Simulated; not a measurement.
Values are calculated unless marked as measured or tabulated.
Task: Pa2+, 89 electrons, occupied as [Rn] 5f2 6d1 (the NIST ground configuration). Level of theory: scalar-relativistic Kohn-Sham, PBE, spin-polarised, spherical densities, point nucleus; open shells are filled with parallel spins first (spin-orbit coupling, left out, can overturn this in heavy ions) (a radial shooting solver on a logarithmic mesh with Libxc functionals). Some entries of the table are withheld. Estimate them.

orbital,occ.,eigenvalue (hartree),<1/r> (bohr^-1),<r> (bohr)
1s down,1,-4155.158,120.7,0.01386
1s up,1,-4155.158,120.7,0.01386
2s up,1,-774.0246,28.41,0.05821
2s down,1,-774.0240,28.41,0.05821
2p up,3,-645.0778,23.82,0.05413
2p down,3,-645.0773,23.82,0.05413
3s up,1,-195.0187,10.48,0.1502
3s down,1,-195.0129,10.48,0.1502
3p up,3,-159.1414,9.181,0.1543
3p down,3,-159.1354,9.181,0.1543
3d up,5,-127.5985,8.530,0.1403
3d down,5,-127.5937,8.530,0.1403
4s up,1,-49.67102,4.565,0.3258
4s down,1,-49.66684,4.564,0.3258
4p up,3,-37.95238,4.023,0.3506
4p down,3,-37.94890,4.022,0.3506
4d up,5,-26.01275,3.633,0.3642
4d down,5,-26.00896,3.633,0.3642
4f up,7,-13.29293,3.287,0.3623
4f down,7,-13.28705,3.287,0.3622
5s up,1,-11.30719,2.045,0.6821
5s down,1,-11.28647,2.047,0.6815
5p up,3,-7.71911,1.764,0.7685
5p down,3,-7.69116,1.767,0.7675
5d up,5,-3.90819,1.455,0.9075
5d down,5,-3.87162,1.459,0.9058
6s up,1,-2.17217,(1),1.509
6s down,1,-2.12216,(2),1.508
6p up,3,-1.31448,0.6966,1.848
6p down,3,-1.26445,0.6960,1.850
5f up,2,(3),0.8704,1.538
6d up,1,-0.53211,0.4549,2.778
5f down,0,(4),0.8719,1.540
6d down,0,-0.48825,0.4495,2.808

Result: 
(1) 6s up <1/r> (bohr^-1): 0.8712
(2) 6s down <1/r> (bohr^-1): 0.8717
(3) 5f up eigenvalue (hartree): -0.57411
(4) 5f down eigenvalue (hartree): -0.52622

Timing: the run behind this took 0.37 s of wall time on one thread (processor not recorded).
